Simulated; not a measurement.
An input meant for Hf₂B₂ (charge 0, singlet).

```yaml
crystal:
  periodic: [false, false, false]
  atoms:
    - {symbol: Hf, position_ang: [0.372659, -0.857290, -1.229086]}
    - {symbol: Hf, position_ang: [-1.341311, -0.061141, 0.450935]}
    - {symbol: B, position_ang: [0.686886, -0.025874, 0.949750]}
    - {symbol: B, position_ang: [0.313598, 1.119483, -0.216687]}
basis:
  gaussian: {orbitals: def2-mTZVPP, fitting: {mean_field: def2-universal-jkfit}, nuclear_model: gaussian}
hamiltonian: {xc: {name: HSE06}}
scf: {lower_state_search: light}
relax: {f_tol: 0.0001, max_steps: 3}
output: {forces: true}
```

```sh
$ dft run in.yaml --threads 4 --pin off --events-out ev --progress --plain --max-ram 3916MiB
```

Output, abridged:

```
Functional definition: HSE06
604 factors; integrals over basis functions are off by at most 8.9e-2 eV
604 factors; integrals over basis functions are off by at most 1.9e-7 eV
mean field evaluation 1: about -3932.4535 eV, gradient 8.6e1 eV
mean field evaluation 2: about -3665.8395 eV, gradient 2.2e2 eV
mean field evaluation 4: about -3935.9370 eV, gradient 6.8e1 eV
mean field evaluation 8: about -3954.4117 eV, gradient 9.6e0 eV
mean field evaluation 16: about -3954.7171 eV, gradient 1.1e-2 eV
mean field evaluation 32: about -3954.7019 eV, gradient 1.7e0 eV
mean field -3954.71713000 eV, -145.3331739241 hartree, gradient 7.4e-5 eV, S^2 0.000000; 4 other end points of the search recorded, 0 dependent functions left out
reference -3954.71716521 eV, -145.3331752179 hartree; 17, 17 occupied and 93, 93 virtual orbitals, 604 factors
relax step   1: F+E_penalty+E_count = -3954.71713000 eV  Δ(F+E_penalty+E_count) = +0.000e0 eV  max|allowed force component| = 2.831e0 eV/Å  Δτ_max = 0.0000 Å  (94 SCF iters, accepted)
604 factors; integrals over basis functions are off by at most 9.0e-2 eV
604 factors; integrals over basis functions are off by at most 1.9e-7 eV
mean field -3954.87005938 eV, -145.3387939750 hartree, gradient 4.0e-5 eV, S^2 0.000000; 0 other end points of the search recorded, 0 dependent functions left out
reference -3954.87009453 eV, -145.3387952666 hartree; 17, 17 occupied and 93, 93 virtual orbitals, 604 factors
relax step   2: F+E_penalty+E_count = -3954.87005938 eV  Δ(F+E_penalty+E_count) = -1.529e-1 eV  max|allowed force component| = 9.241e-1 eV/Å  Δτ_max = 0.1039 Å  (56 SCF iters, accepted)
604 factors; integrals over basis functions are off by at most 9.0e-2 eV
604 factors; integrals over basis functions are off by at most 1.9e-7 eV
mean field -3954.95776164 eV, -145.3420169736 hartree, gradient 2.1e-5 eV, S^2 0.000000; 0 other end points of the search recorded, 0 dependent functions left out
reference -3954.95779686 eV, -145.3420182678 hartree; 17, 17 occupied and 93, 93 virtual orbitals, 604 factors
relax step   3: F+E_penalty+E_count = -3954.95776164 eV  Δ(F+E_penalty+E_count) = -8.770e-2 eV  max|allowed force component| = 2.904e-1 eV/Å  Δτ_max = 0.0616 Å  (48 SCF iters, accepted)
Error: geometry relaxation did not converge after 3 steps: max|allowed force component| = 2.90e-1 eV/Å (threshold 1.0e-4). Raise `relax.max_steps` over both its present limit and 3, loosen `relax.f_tol`, or start from a geometry closer to equilibrium. Where this run's directory can be resumed (`checkpoint.write`), a resume goes on for up to `relax.max_steps` more
```

Task: What is wrong with this run?

Result: The relaxation is allowed too few steps for its threshold. The SCF steps converged, but the relaxation ran out of steps.

Timing: the run behind this (4 atoms in its input) lasted 7 s of wall time on 4 threads of Arm Neoverse V1. The host was shared, and the program was a development build.
